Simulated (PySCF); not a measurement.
Bonds: Zn1-Cl2 2.121 Å, Zn1-O3 1.927 Å, Zn1-O7 1.925 Å, O3-C4 1.402 Å, O3-Zn5 1.924 Å, Zn5-Cl6 2.121 Å, Zn5-O7 1.926 Å, O7-C8 1.402 Å. C4 carries H9, H10, H11; C8 carries H12, H13, H14.

Isolated molecule, a single conformation, equivalent nuclei averaged, relativity neglected. PBE0-D3(BJ)/def2-SVP structure; σ from GIAO-B3LYP/pcSseg-1 (pcSseg-2 on Zn); PySCF.

δ = σ(ref) − σ, references computed at the same level: TMS for 13C (σref 179.24) and 1H (σref 31.38); 35Cl (σref 930.46) against HCl; 17O (σref 334.04) vs H2O.

```tsv
atoms	nucleus	count	δ (ppm)
H9/H10/H11/H12/H13/H14	1H	6	?
C4/C8	13C	2	?
O3/O7	17O	2	5.3
Cl2/Cl6	35Cl	2	-163
```

Estimate the values marked ?.

Answers


- C4/C8: 59.3 ppm, carbon bonded to O, 3 H
- H9/H10/H11/H12/H13/H14: 3.96 ppm, hydrogen on a carbon bonded to O

Shifts are as computed, not scaled to solution data. Of 1211 compounds with measured shifts, 218 miss one by over three times the rms of a fit or turn the order of signals round; such compounds aren't used in these exercises. Experimental scales use liquid or dissolved standards, which lie at an offset from isolated H2O (liquid H2O: subtract about 36 ppm).

Time and hardware: the B3LYP/pcSseg-1 Zn:pcSseg-2 NMR shielding run behind this (14 atoms in its input) took 73 s on one thread of Arm Neoverse V1, with a peak memory of 1.5 GiB. The host was shared with other jobs.
